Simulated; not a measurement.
A basis-limit estimate, worked out

An elementary step of CH6O2SSi, closed shell (CH₄OSSi ([OH][C]([SiH3])[S]) + H₂O → CH₄OSSi ([O][C]([SiH3])[SH]) + H₂O; H–O, H–O broken or loosened, H–O, S–H formed or tightened). “Start” and “end” are the PBE0-D4/def2-TZVP structures reached by relaxing down either side of its saddle point, with the molecules still in contact.

Computed with an electronic-structure code (basis: def2-TZVPP and def2-QZVPP); correlated methods freeze the cores.

Energies in eV:

| quantity | end | start |
| --- | --- | --- |
| Hartree–Fock, triple zeta (X = 3) | -23881.88328 | -23881.91341 |
| Hartree–Fock, quadruple zeta (X = 4) | -23882.67706 | -23882.70103 |
| MP2 correlation, X = 3 | -26.09499 | -26.21703 |
| MP2 correlation, X = 4 | -28.14878 | -28.28069 |
| CCSD(T) correlation, X = 3 | -28.41230 | -28.49924 |

(1) Work out the step energy at the basis limit: extrapolate Hartree–Fock as E(X) = E∞ + A exp(−7.88 √X) and the MP2 correlation as E(X) = E∞ + B X^−2.97 (the exponents that Neese and Valeev fitted for def2-TZVPP and QZVPP), then add CCSD(T) − MP2 in triple zeta.

The T1 diagnostic stays at or below 0.018.

Results:

(1) Each step is linear, so take the differences first (end − start): Hartree–Fock 0.03013 (X = 3) and 0.02397 (X = 4); MP2 correlation 0.12204 and 0.13191; CCSD(T) correlation 0.08694.
Two points give E∞ = E(4) + w [E(4) − E(3)], with w = 1/(exp(7.88 (2 − √3)) − 1) = 0.1377 for Hartree–Fock and w = 1/((4/3)^2.97 − 1) = 0.7407 for the correlation.
Hartree–Fock: 0.02397 + 0.1377 × (-0.00616) = 0.0231 eV.
MP2 correlation: 0.13191 + 0.7407 × 0.00987 = 0.1392 eV.
CCSD(T) − MP2: 0.08694 − 0.12204 = -0.0351 eV.
Sum: 0.0231 + 0.1392 + (-0.0351) = 0.1272 eV, or 2.93 kcal/mol. Plain CCSD(T) in triple zeta gives 0.1171 eV, so the larger basis shifts the result by 0.0101 eV.

Labels in which every atom is bracketed show which atoms are joined, not bond orders.

For scale, one of the runs: CCSD(T)/def2-TZVPP, 261 basis functions, launched by `dft run in.yaml --threads 8 --pin off --events-out ev --progress --plain --max-ram 19148MiB`. The run took 89 s on 8 CPU threads of an AMD EPYC 7R43 (shared host), with 6.2 GiB of host memory at its peak.
